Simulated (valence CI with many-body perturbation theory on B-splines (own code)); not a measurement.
# E1 line list for Rg⁹⁵⁺

Level of theory: configuration interaction combined with many-body perturbation theory (CI+MBPT): six valence electrons over a frozen Dirac-Fock core [Ne], a basis of 9 s, 9 p, 8 d, 6 f, 3 g, 1 h functions for each j, with the one-electron correlation potential Σ1 (screened to all orders), the two-electron term Σ2, the three-electron term Σ3, Breit, model QED; selected single and double excitations, second order for the rest, scaled by the run's own slope (own B-spline code, finite nucleus).

No measured spectrum was set against this ion. As an estimate, large intervals hold to a few tenths of a per cent, small ones and those within an open d or f shell to about a per cent. Among the levels kept, up to 1700 cm⁻¹ of a level comes from second order outside the variational space, and about a tenth of that is noise between levels of different J, which matters for small intervals. The start configuration was taken from a lighter ion of the sequence.

Lines 1 to 50 of 176 in falling wavelength, among levels below 3693.5 eV, chosen from the strongest by gf and those to the six lowest levels. Wavelengths and rates use the calculated energies. Electric multipoles are in the length gauge with retardation, E1 and E2 with the static RPA response of the core. Weak lines are less certain than strong ones. Lines between different terms over intervals too small for the method are left out, as are lines whose strength nearly cancels. The highest levels of a list are the least certain.

Levels are named by their leading jj configuration (3d3/2^4 stands for four electrons in 3d with j = 3/2), which in mixed levels can hold well under half, so a name can repeat and another be missing. Letters in brackets count levels of one name in rising energy.

```csv
λ vac (Å),Upper,Lower,A (s⁻¹),S (a.u.)
49.09,(3s 3p1/2^2 3p3/2^2 3d3/2) J=2 [a],(3s^2 3p1/2 3p3/2^2 3d3/2) J=2 [c],1.63e+09,4.77e-04
47.90,(3s 3p1/2^2 3p3/2^2 3d3/2) J=1 [b],(3s^2 3p1/2 3p3/2^2 3d3/2) J=1 [d],2.37e+09,3.85e-04
46.06,(3s 3p1/2^2 3p3/2^2 3d3/2) J=3,(3s^2 3p1/2 3p3/2^2 3d3/2) J=2 [c],8.04e+09,2.71e-03
43.63,(3s 3p1/2^2 3p3/2^2 3d3/2) J=1 [b],(3s^2 3p1/2 3p3/2^2 3d3/2) J=1 [c],2.87e+09,3.53e-04
42.99,(3s 3p1/2^2 3p3/2^2 3d3/2) J=3,(3s^2 3p1/2 3p3/2^2 3d3/2) J=3 [b],2.29e+09,6.30e-04
42.45,(3s 3p1/2^2 3p3/2^2 3d3/2) J=2 [b],(3s^2 3p1/2 3p3/2^2 3d3/2) J=1 [d],6.74e+09,1.27e-03
42.23,(3s 3p1/2^2 3p3/2^2 3d3/2) J=4,(3s^2 3p1/2 3p3/2^2 3d3/2) J=3 [b],2.15e+10,7.19e-03
41.85,(3s 3p1/2^2 3p3/2^2 3d3/2) J=1 [b],(3s^2 3p1/2 3p3/2^2 3d3/2) J=2 [c],2.85e+09,3.10e-04
40.79,(3s 3p1/2^2 3p3/2^2 3d3/2) J=0,(3s^2 3p1/2 3p3/2^2 3d3/2) J=1 [c],1.01e+10,3.39e-04
39.07,(3s 3p1/2^2 3p3/2^2 3d3/2) J=2 [b],(3s^2 3p1/2 3p3/2^2 3d3/2) J=1 [c],2.03e+10,2.99e-03
38.81,(3s^2 3p1/2 3p3/2 3d3/2^2) J=2,(3s^2 3p1/2 3p3/2^2 3d3/2) J=3 [b],2.29e+09,3.30e-04
37.88,(3s 3p1/2^2 3p3/2^2 3d3/2) J=2 [c],(3s^2 3p1/2 3p3/2^2 3d3/2) J=1 [d],1.69e+10,2.27e-03
37.63,(3s 3p1/2^2 3p3/2^2 3d3/2) J=2 [b],(3s^2 3p1/2 3p3/2^2 3d3/2) J=2 [c],8.38e+09,1.10e-03
37.12,(3s^2 3p1/2 3p3/2 3d3/2^2) J=3 [a],(3s^2 3p1/2 3p3/2^2 3d3/2) J=3 [b],7.38e+09,1.30e-03
36.98,(3s 3p1/2^2 3p3/2^2 3d3/2) J=2 [a],(3s^2 3p1/2 3p3/2^2 3d3/2) J=3 [a],7.22e+09,9.00e-04
36.70,(3s 3p1/2^2 3p3/2^2 3d3/2) J=1 [a],(3s^2 3p1/2 3p3/2^2 3d3/2) J=1 [b],2.10e+10,1.54e-03
36.68,(3s 3p1/2^2 3p3/2^3) J=2,(3s^2 3p1/2 3p3/2^3) J=2,2.89e+10,3.52e-03
36.21,(3s^2 3p1/2 3p3/2 3d3/2^2) J=3 [b],(3s^2 3p1/2 3p3/2^2 3d3/2) J=2 [c],3.50e+09,5.73e-04
36.08,(3s 3p1/2^2 3p3/2^2 3d3/2) J=3,(3s^2 3p1/2 3p3/2^2 3d3/2) J=4,5.64e+09,9.15e-04
35.85,(3s 3p1/2^2 3p3/2^2 3d3/2) J=1 [c],(3s^2 3p1/2 3p3/2^2 3d3/2) J=1 [c],2.43e+10,1.66e-03
35.83,(3s 3p1/2^2 3p3/2^2 3d3/2) J=2 [a],(3s^2 3p1/2 3p3/2^2 3d3/2) J=2 [a],3.72e+10,4.22e-03
35.76,(3s^2 3p1/2 3p3/2 3d3/2^2) J=2,(3s^2 3p1/2 3p3/2^2 3d3/2) J=2 [b],7.35e+09,8.30e-04
35.54,(3s 3p1/2^2 3p3/2^2 3d3/2) J=4,(3s^2 3p1/2 3p3/2^2 3d3/2) J=4,3.74e+10,7.46e-03
35.51,(3s 3p1/2^2 3p3/2^2 3d3/2) J=1 [a],(3s^2 3p1/2 3p3/2^2 3d3/2) J=0,1.65e+10,1.10e-03
35.33,(3s 3p1/2^2 3p3/2^3) J=2,(3s^2 3p1/2 3p3/2^3) J=1,5.02e+10,5.47e-03
35.23,(3s 3p1/2^2 3p3/2^2 3d3/2) J=1 [a],(3s^2 3p1/2 3p3/2^2 3d3/2) J=2 [a],1.92e+10,1.24e-03
35.23,(3s 3p1/2^2 3p3/2^2 3d3/2) J=3,(3s^2 3p1/2 3p3/2^2 3d3/2) J=3 [a],4.18e+10,6.31e-03
34.85,(3s^2 3p1/2 3p3/2^2 3d3/2) J=1 [a],(3s^2 3p1/2 3p3/2^3) J=2,2.16e+10,1.35e-03
34.72,(3s 3p1/2^2 3p3/2^2 3d3/2) J=4,(3s^2 3p1/2 3p3/2^2 3d3/2) J=3 [a],2.11e+10,3.93e-03
34.64,(3s 3p1/2^2 3p3/2^2 3d3/2) J=1 [c],(3s^2 3p1/2 3p3/2^2 3d3/2) J=2 [c],1.38e+10,8.47e-04
34.52,(3s 3p1/2^2 3p3/2^2 3d3/2) J=2 [a],(3s^2 3p1/2 3p3/2^2 3d3/2) J=1 [a],4.74e+10,4.81e-03
34.42,(3s^2 3p1/2 3p3/2 3d3/2^2) J=4,(3s^2 3p1/2 3p3/2^2 3d3/2) J=3 [b],1.20e+10,2.18e-03
34.40,(3s^2 3p1/2 3p3/2 3d3/2^2) J=1,(3s^2 3p1/2 3p3/2^2 3d3/2) J=2 [b],9.14e+10,5.51e-03
34.32,(3s^2 3p1/2 3p3/2 3d3/2^2) J=3 [a],(3s^2 3p1/2 3p3/2^2 3d3/2) J=2 [b],5.60e+09,7.82e-04
34.29,(3s^2 3p1/2 3p3/2 3d3/2^2) J=3 [b],(3s^2 3p1/2 3p3/2^2 3d3/2) J=3 [b],2.53e+10,3.52e-03
34.19,(3s 3p1/2^2 3p3/2^2 3d3/2) J=3,(3s^2 3p1/2 3p3/2^2 3d3/2) J=2 [a],3.41e+10,4.70e-03
33.99,(3s 3p1/2^2 3p3/2^2 3d3/2) J=2 [c],(3s^2 3p1/2 3p3/2^2 3d3/2) J=2 [c],3.17e+10,3.07e-03
33.97,(3s 3p1/2^2 3p3/2^2 3d3/2) J=1 [a],(3s^2 3p1/2 3p3/2^2 3d3/2) J=1 [a],1.67e+10,9.71e-04
33.64,(3s^2 3p1/2 3p3/2^2 3d3/2) J=1 [a],(3s^2 3p1/2 3p3/2^3) J=1,2.29e+10,1.29e-03
33.62,(3s^2 3p1/2 3p3/2^2 3d3/2) J=2 [a],(3s^2 3p1/2 3p3/2^3) J=2,1.62e+10,1.52e-03
33.00,(3s 3p1/2^2 3p3/2^2 3d3/2) J=1 [b],(3s^2 3p1/2 3p3/2^2 3d3/2) J=1 [b],2.92e+10,1.55e-03
32.98,(3s 3p1/2^2 3p3/2^2 3d3/2) J=2 [b],(3s^2 3p1/2 3p3/2^2 3d3/2) J=2 [b],6.38e+10,5.65e-03
32.66,(3s^2 3p1/2 3p3/2^2 3d3/2) J=3 [a],(3s^2 3p1/2 3p3/2^3) J=2,1.32e+10,1.58e-03
32.65,(3s^2 3p1/2 3p3/2 3d3/2^2) J=2,(3s^2 3p1/2 3p3/2^2 3d3/2) J=1 [b],8.23e+09,7.07e-04
32.48,(3s^2 3p1/2 3p3/2^2 3d3/2) J=2 [a],(3s^2 3p1/2 3p3/2^3) J=1,1.27e+10,1.07e-03
32.41,(3s^2 3p1/2^2 3d3/2 3d5/2) J=2,(3s^2 3p1/2^2 3p3/2 3d5/2) J=1,1.51e+10,1.27e-03
32.40,(3s 3p1/2^2 3p3/2^2 3d3/2) J=1 [a],(3s 3p1/2^2 3p3/2^3) J=2,6.94e+10,3.49e-03
32.38,(3s^2 3p1/2 3p3/2^2 3d3/2) J=1 [b],(3s^2 3p1/2 3p3/2^3) J=2,1.32e+11,6.61e-03
32.37,(3s^2 3p1/2 3p3/2 3d3/2^2) J=2,(3s^2 3p1/2 3p3/2^2 3d3/2) J=3 [a],6.39e+10,5.35e-03
32.36,(3s^2 3p1/2^2 3p3/2 3d3/2) J=1,(3s^2 3p1/2^2 3p3/2^2) J=0,1.77e+10,8.87e-04
```

The run behind this took 6.8 min of wall time on one thread of Intel Xeon at 2.3 GHz. The host was shared with other jobs.
